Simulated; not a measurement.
Basis sets compared for cis-PdBr2(phosphinine)2 (C10H10Br2P2Pd). Charge 0, multiplicity 1. Geometry PBE-D4/def2-SVP. The program on 2 threads of AMD EPYC 7R13 on a shared host and a share (18 GiB) of an NVIDIA H100 80GB HBM3; times are rough, and most runs start from earlier orbitals.

```xyz
25

Br   -4.1335    1.6095    0.3931
Br   -3.9343   -1.9470    0.7531
C     0.6999   -1.6776   -0.6557
C     1.6244   -2.7317   -0.6173
C     1.4701   -3.8798    0.1769
C     0.3566   -4.0911    1.0121
C    -0.7142   -3.1996    1.1354
C    -1.2596    3.1120   -0.8619
C    -0.2740    4.0899   -1.0320
C     1.0391    3.9846   -0.5350
C     1.4997    2.8672    0.1802
C     0.7120    1.7418    0.4646
P    -0.7737   -1.7067    0.2589
P    -0.9527    1.6348   -0.0109
Pd   -2.3473   -0.0983    0.3341
H     0.8852   -0.8053   -1.3026
H     2.5248   -2.6515   -1.2490
H     2.2531   -4.6523    0.1408
H     0.3188   -5.0211    1.6038
H    -1.5784   -3.4234    1.7793
H    -2.2826    3.2528   -1.2431
H    -0.5494    5.0031   -1.5858
H     1.7350    4.8190   -0.7107
H     2.5421    2.8718    0.5406
H     1.1389    0.8989    1.0310
```

In the def2 sets Pd takes a core potential; there is no spin–orbit coupling. Single mean-field runs in def2-TZVP are fitted with def2-universal-jkfit. The restricted singlet is unstable towards broken spin symmetry in Hartree–Fock (as tested in another run); at PBE-D4/def2-SVP, PBE0-D4/def2-SVP, PBE0-D4/def2-TZVP this wasn't settled. No other spin state of charge 0 was run. Another isomer (singlet) lies 0.25 eV lower at PBE0-D4/def2-TZVP; other spin states weren't run for this one.

Binding counts from free atoms (Br doublet, C triplet, P quartet, Pd singlet, H doublet) in the same basis, without a counterpoise term.

```csv
level,functions,energy (Eh),HOMO (eV),LUMO (eV),binding per atom (eV),wall time
PBE-D4/def2-SVP,321,-6343.4703,-5.29,-3.32,4.72,4.1 s
PBE0-D4/def2-SVP,321,-6343.6937,-6.41,-2.58,4.59,3.5 s
```

Problem. Estimate the rows for PBE-D4/def2-TZVP (with forces), PBE0-D4/def2-TZVP.

Solution. 
```json
{"level": "PBE-D4/def2-TZVP (with forces)", "functions": "580", "energy (Eh)": "-6344.7796", "HOMO (eV)": "-5.48", "LUMO (eV)": "-3.44", "binding per atom (eV)": "4.68", "wall time": "3.9 s"}
{"level": "PBE0-D4/def2-TZVP", "functions": "580", "energy (Eh)": "-6344.9943", "HOMO (eV)": "-6.57", "LUMO (eV)": "-2.67", "binding per atom (eV)": "4.55", "wall time": "3.9 s"}
```
